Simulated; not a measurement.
# Which isomer of CH4AuNSi gives these data?

These gas-phase data were calculated for one isomer of CH4AuNSi at B3LYP-D3(BJ)/def2-SVP (harmonic, unscaled wavenumbers; equilibrium rotational constants with average atomic masses):

```
rotational constants            : 7.304, 1.373, 1.172 GHz
all wavenumbers above 1500 cm⁻¹ : 3059, 2949, 2236, 2231, 1778
```

Candidates:

(1) `C=[Si](N)[Au]`, a singlet
(2) `[H]/N=[Si](/C)[Au]`, a singlet
(3) `C=N[SiH2][Au]`, a singlet

Question: Which candidate do the data belong to?

Answer: Candidate (3). No mode falls between 3250 and 3800 cm⁻¹, where the N–H stretch of (1), (2) would stand.

The same quantities for all candidates:

|  | rotational constants (GHz) | wavenumbers above 1500 cm⁻¹ | E above the lowest, B3LYP-D3(BJ)/def2-SVP (kcal/mol) |
| --- | --- | --- | --- |
| (1) | 6.609, 1.464, 1.2 | 3695, 3585, 3251, 3142, 1517 | 7.5 |
| (2) | 6.571, 1.421, 1.177 | 3594, 3152, 3130, 3035 | 0.3 |
| (3) | 7.304, 1.373, 1.172 | 3059, 2949, 2236, 2231, 1778 | 0.0 |

Harmonic stretches to hydrogen usually lie a few per cent above observed fundamentals. Each candidate is one conformer. Atoms past krypton carry core potentials. Programs: an electronic-structure code.

Run times: 6 timed runs behind this (inputs of 8 atoms) took 14 to 75 s of wall time each (median 51 s), on 2 threads of Arm Neoverse V2. Launch command: `dft run input.yaml --threads 2 --pin off --max-ram 4350MiB --events-out events.jsonl --progress --plain --runs-dir runs`. The hosts were shared, and the program was a development build.
